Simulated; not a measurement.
All-electron atom: Th47+ in [Ar] 3d10 4s2 4p5.5 4d7 5d0.5 (fractional occupations, a model configuration).

Method: scalar-relativistic Kohn-Sham, PBEsol, spin-unpolarised, spherical densities, point nucleus; computed with a radial shooting solver on a logarithmic mesh with Libxc functionals.

Energy parts (hartree):
total: -24919.4359
kinetic: 29324.4661
electron-nucleus: -59215.2119
Hartree: 5324.6969
exchange-correlation: -353.3870

Orbitals (lengths in bohr, moments of r in powers of bohr; <r^-3> diverges for s and p1/2; r(90%) holds 90 % of the orbital's charge):
orbital	occ.	eigenvalue (hartree)	<r>	<r^-3>	r(90%)	<r^2>
1s	2	-4126.846	0.01409	-	0.0260	0.0002780
2s	2	-833.0542	0.05918	-	0.0924	0.004166
2p	6	-710.4864	0.05486	43320	0.0897	0.003687
3s	2	-269.3300	0.1515	-	0.222	0.02625
3p	6	-234.9406	0.1548	10660	0.231	0.02776
3d	10	-204.8050	0.1403	1207	0.216	0.02292
4s	2	-119.8210	0.3085	-	0.437	0.1071
4p	5.5	-107.4123	0.3235	3434	0.462	0.1185
4d	7	-95.52347	0.3226	380.5	0.470	0.1191
5d	0.5	-56.01528	0.5788	162.8	0.815	0.3786

The highest occupied level is 5d at -1524.3 eV. The density falls to 0.001 e/bohr^3 at r = 1.14 bohr.

Run time: the calculation behind this needed 0.11 s of wall time on one thread (processor not recorded).
